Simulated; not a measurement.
Reactions of CH8GeSSi, SMILES `[SiH3]S[CH2][GeH3]`.

Isolated molecules relaxed with PBE0-D4/def2-TZVP; ΔE leaves out vibrations. CCSD(T)/CBS is the MP2 limit (def2-TZVPP, def2-QZVPP) plus CCSD(T) − MP2 in def2-TZVPP, frozen cores. This one scheme is used for every species. For Ge, Se outer-core shells are correlated without core-valence functions, which leaves a few kJ/mol of doubt a bond. Scalar relativity is left out up to krypton. One conformer a species, not always the lowest.

| reaction | CCSD(T)/CBS(def2) (kJ/mol) |
| --- | --- |
| `[SiH3]S[CH2][GeH3]` + `C=C=N` → `N=C=C[SiH3]` + `S[CH2][GeH3]` | 34 |
| `[SiH3]S[CH2][GeH3]` + CH₃NH₂ → `CN[CH2][GeH3]` + `[SiH3]S` | 21 |
| `[SiH3]S[CH2][GeH3]` + `OB(Cl)Cl` → `[SiH3]OB(Cl)Cl` + `S[CH2][GeH3]` | -32 |
| `[SiH3]S[CH2][GeH3]` + `N[SiH3]` → `[SiH3][NH][GeH3]` + `CS[SiH3]` | -23 |
| `[SiH3]S[CH2][GeH3]` + `[SiH3][SeH]` → `[SiH3][Se][GeH3]` + `CS[SiH3]` | ? |
| `[SiH3]S[CH2][GeH3]` + `N=C(O)F` → `O/C(F)=N/[SiH3]` + `S[CH2][GeH3]` | 7 |
| `[SiH3]S[CH2][GeH3]` + `C#C[SiH](F)F` → `F[SiH](F)C#C[SiH3]` + `S[CH2][GeH3]` | ? |
| `[SiH3]S[CH2][GeH3]` + H₂S → `[SiH3]SCS` + GeH₄ | 37 |
| `[SiH3]S[CH2][GeH3]` + `C#N` → `N#[C][GeH3]` + `CS[SiH3]` | -38 |
| `[SiH3]S[CH2][GeH3]` + CH₃OH → `OC[CH2][GeH3]` + `[SiH3]S` | ? |

Task: Fill in the missing values. (Estimate.)

Result: the program gave: `[SiH3]S[CH2][GeH3]` + `[SiH3][SeH]` → `[SiH3][Se][GeH3]` + `CS[SiH3]`: -77.2 kJ/mol; `[SiH3]S[CH2][GeH3]` + `C#C[SiH](F)F` → `F[SiH](F)C#C[SiH3]` + `S[CH2][GeH3]`: +21.2 kJ/mol; `[SiH3]S[CH2][GeH3]` + CH₃OH → `OC[CH2][GeH3]` + `[SiH3]S`: -22.8 kJ/mol.

Largest T1 diagnostic: 0.015, for `C=C=N`.

Wall-clock times of runs on species here (3 to 13 atoms): PBE0-D4/def2-TZVPP single point (25 runs), 0.25 to 5.5 s each; PBE0-D4/def2-TZVP vibrational analysis (23 runs), 2.9 s to 3.5 min each. They ran on 2 to 4 threads of various AMD EPYC, Arm Neoverse and Intel Xeon processors (where recorded). Some hosts were shared, so the times are rough. The program was a development build.
